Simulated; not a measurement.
Reactions of H₅PSeSi (`P[SiH2][SeH]`).

Computed with an electronic-structure code on PBE0-D4/def2-TZVP structures; ΔE is electronic, products minus reactants. CCSD(T)/CBS is the MP2 limit (def2-TZVPP, def2-QZVPP) plus CCSD(T) − MP2 in def2-TZVPP, frozen cores. This one scheme is used for every species. Functionals use def2-TZVPP. For Ge, Se outer-core shells are correlated without core-valence functions, which leaves a few kJ/mol of doubt a bond. Scalar relativity is left out up to krypton. Each species was taken in one conformer, which may not be the lowest.

```json
{"reaction": "`P[SiH2][SeH]` + `CCN[SiH3]` → `CCN([SiH3])P` + `[SiH3][SeH]`", "PBE0-D4 (kJ/mol)": "44", "CCSD/CBS(def2) (kJ/mol)": "35"}
{"reaction": "`P[SiH2][SeH]` + `[Cl][GeH]([Cl])[Cl]` → `[Cl][Ge]([Cl])([Cl])[SeH]` + `[SiH3]P`", "PBE0-D4 (kJ/mol)": "5", "CCSD/CBS(def2) (kJ/mol)": "8"}
{"reaction": "`P[SiH2][SeH]` + `C=COC` → `CO/C=C\\[SeH]` + `[SiH3]P`", "PBE0-D4 (kJ/mol)": "113", "CCSD/CBS(def2) (kJ/mol)": "116"}
{"reaction": "`P[SiH2][SeH]` + `[CH3][ZnH]` → `[CH3][Zn][PH2]` + `[SiH3][SeH]`", "PBE0-D4 (kJ/mol)": "-28", "CCSD/CBS(def2) (kJ/mol)": "-36"}
{"reaction": "`P[SiH2][SeH]` + H₂ → `[SiH3]P` + H₂Se", "PBE0-D4 (kJ/mol)": "46", "CCSD/CBS(def2) (kJ/mol)": "41"}
{"reaction": "`P[SiH2][SeH]` + `C[SeH]` → `C[Se]P` + `[SiH3][SeH]`", "PBE0-D4 (kJ/mol)": "6", "CCSD/CBS(def2) (kJ/mol)": "2"}
{"reaction": "`P[SiH2][SeH]` + `[AlH2][SiH2]C[SiH3]` → `[SiH3]C[SiH2][SeH]` + `[AlH2][SiH2]P`", "PBE0-D4 (kJ/mol)": "7", "CCSD/CBS(def2) (kJ/mol)": "-2"}
{"reaction": "`P[SiH2][SeH]` + `C#C[SiH2][SiH2]C` → `C[SiH2][SiH2][SeH]` + `C#C[SiH2]P`", "PBE0-D4 (kJ/mol)": "-1", "CCSD/CBS(def2) (kJ/mol)": "-1"}
```

Q: Give the CCSD(T)/CBS values in the same order. (An estimate is asked.)

A: Computed: 35, 6, 115, -34, 46, 3, 1, -1 kJ/mol.

Largest T1 diagnostic: 0.014, for `[CH3][Zn][PH2]`.

Wall times of runs on species here (2 to 15 atoms): PBE0-D4/def2-TZVPP single point (21 runs), 0.05 to 14 s each on 2 to 4 threads, plus one NVIDIA H100 GPU for one of the runs; PBE0-D4/def2-TZVP vibrational analysis (16 runs), 0.15 s to 5 min each on 2 to 4 threads. They ran on various AMD EPYC, Arm Neoverse and Intel Xeon processors (where recorded). Some hosts and some GPUs were shared, and the program was a development build.
